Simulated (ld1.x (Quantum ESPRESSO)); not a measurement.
## mendelevium (Md): one change to a TM potential, before and after

ld1.x (Quantum ESPRESSO) 7.5 input, shortened:

```
&input
   title='Md', zed=101., rel=1, dft='PZ', iswitch=3,
   config='[Rn] 5f12 6d0 7s0 7p0'
 /
 &inputp
   pseudotype=2, tm=.true., lloc=0,
   nlcc=.true., new_core_ps=.true., rcore=0.65
 /
3
6P  2  1   6.00   0.00  1.80  1.80  0.0
6D  3  2   0.00   0.00  2.90  2.90  0.0
6S  1  0   2.00   0.00  1.25  1.25  0.0
 &test
   configts(1)='6s2 6p6 6d0 7s0 7p0'
 /
```

Change: core correction none.

Cutoffs: the cutoffs (Ry, on a coarse ladder) from which the occupation-weighted sum of valence levels, in a spherical-Bessel basis at the reference potential, stays within 10 and 1 mRy of its value at 400 Ry; they do not see the model core or the augmentation charge, which bear on the density cutoff. Errors are all-electron minus pseudo energies relative to the spin-unpolarised reference configuration. Spin-polarised tests are left out, since the open f shell is frozen unpolarised in the core.

Question: What does the change do?

Answer: The potential gets neither clearly harder nor softer (80 Ry and 140 Ry → 80 Ry and 140 Ry); of the 7 tests that both files solve, the error grows in 6 and shrinks in 1 by more than 15 % and 0.3 meV (median size 50.4 → 443.6 meV); neither file shows a bound ghost.

```csv
quantity,base,changed
"cutoff, loose",80 Ry,80 Ry
"cutoff, tight",140 Ry,140 Ry
bound ghosts,none,none
"error for 6s2 6p6 6d1 7s2 7p0, meV [ΔE -41.38 eV]",-43,+522
"error for 6s2 6p6 6d1 7s1 7p0, meV [ΔE -33.40 eV]",-49,+290
"error for 6s2 6p6 6d1 7s0 7p0, meV [ΔE -19.28 eV]",-71,+37
"error for 6s2 6p6 6d1.5 7s1.5 7p0, meV [ΔE -39.63 eV]",-101,+444
"error for 6s2 6p6 6d1 7s1.5 7p0, meV [ΔE -38.12 eV]",-47,+410
"error for 6s2 6p6 6d0 7s2 7p0, meV [ΔE -36.43 eV]",+107,+486
"error for 6s1 6p6 6d1 7s2 7p0, meV [ΔE 31.06 eV]",-50,+562
s: phases at 3.17 bohr within 0.05 rad from the reference energy up to (Ry; the scan ends near 5),n/a,n/a
p: phases at 3.17 bohr within 0.05 rad from the reference energy up to (Ry; the scan ends near 5),-1.2,-1.2
d: phases at 3.17 bohr within 0.05 rad from the reference energy up to (Ry; the scan ends near 5),0.4,0.4
```

Timing: of two timed runs behind this, the shorter took 2.2 s of wall time and the longer 3.2 s, on one thread (processor not recorded).
